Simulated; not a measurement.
A made-up structure of C$_{2}$H$_{2}$BSi, doublet:

```
atom    x (Å)    y (Å)    z (Å)
  B1   0.0364   1.3448  -0.2555
  C2   0.2565  -1.6106   0.3493
  C3   0.1020  -0.4176   0.0953
 Si4   0.7256  -3.0022   0.6877
  H5  -0.2906   1.5497  -1.3388
  H6  -0.5638   1.9138   0.5437
```

It is relaxed with PBE-D4/def2-SVP and then PBE0-D4/def2-TZVP. Atoms count as bonded within 1.22 times the sum of their covalent radii (H–H: 0.88 Å). The end point is not checked to be a true minimum.

**Question.** Does its bonding change? (Judge from chemistry; the calculation decides.)

**Answer.** By the calculation: No: no bond forms or breaks.

Where it ends: The first stage lowers the energy by 2.92 eV in 6 steps. It ends as C₂H₂BSi ([BH2][C][C][Si]):
```
atom    x (Å)    y (Å)    z (Å)
  B1  -0.2088   1.1539  -0.2540
  C2   0.3437  -1.4454   0.3300
  C3   0.0897  -0.2510   0.0617
 Si4   0.6979  -3.1116   0.7044
  H5  -0.1814   1.5202  -1.3909
  H6  -0.4750   1.9119   0.6303
```

Labels in which every atom is bracketed show which atoms are joined, not bond orders.

For scale, one of the runs: PBE0-D4/def2-TZVP relaxation, 142 basis functions, launched by `dft run in.yaml --threads 2 --pin off --events-out ev --progress --plain --max-ram 4352MiB`. The run took about 26 s on 2 CPU threads of an Arm Neoverse V1 (shared host).
